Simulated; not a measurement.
All-electron atom: S IV in [He] 2s2 2p5.5 3s2 3p1 4f0.5 (fractional occupations, a model configuration).

Method: Dirac Kohn-Sham, BLYP, spin-unpolarised, spherical densities, point nucleus; open shells fill j = l - 1/2 first; computed with a radial shooting solver on a logarithmic mesh with Libxc functionals.

Energy parts (eV):
| part | energy |
|---|---|
| total | -10697.753 |
| kinetic | 10749.074 |
| electron-nucleus | -24833.755 |
| Hartree | 4036.310 |
| exchange-correlation | -649.382 |

Orbitals (lengths in bohr, moments of r in powers of bohr):
1s1/2: occ. 2; eigenvalue (eV) -2474.857; <r^2> 0.01262
2s1/2: occ. 2; eigenvalue (eV) -270.1842; <r^2> 0.2652
2p1/2: occ. 2; eigenvalue (eV) -217.1693; <r^2> 0.2317
2p3/2: occ. 3.5; eigenvalue (eV) -215.8489; <r^2> 0.2338
3s1/2: occ. 2; eigenvalue (eV) -58.0801; <r^2> 2.426
3p1/2: occ. 1; eigenvalue (eV) -45.7629; <r^2> 2.846
3p3/2: occ. 0; eigenvalue (eV) -45.6071; <r^2> 2.862
3d3/2: occ. 0; eigenvalue (eV) -28.4514; <r^2> 3.896
3d5/2: occ. 0; eigenvalue (eV) -28.4407; <r^2> 3.899
4s1/2: occ. 0; eigenvalue (eV) -21.6538; <r^2> 12.60
4p1/2: occ. 0; eigenvalue (eV) -18.0872; <r^2> 15.48
4p3/2: occ. 0; eigenvalue (eV) -18.0490; <r^2> 15.55
4f5/2: occ. 0.5; eigenvalue (eV) -10.8070; <r^2> 22.47
4f7/2: occ. 0; eigenvalue (eV) -10.8067; <r^2> 22.47

The highest occupied level is 4f5/2 at -10.807 eV. The configuration is held as typed, so some empty levels lie below it. Summed over all electrons, <r^2> = 20.77 bohr^2, which gives a Langevin (diamagnetic) susceptibility term of -16.4 x 10^-6 cm^3/mol.

Cost: the run behind this needed 0.09 s on one thread (processor not recorded).
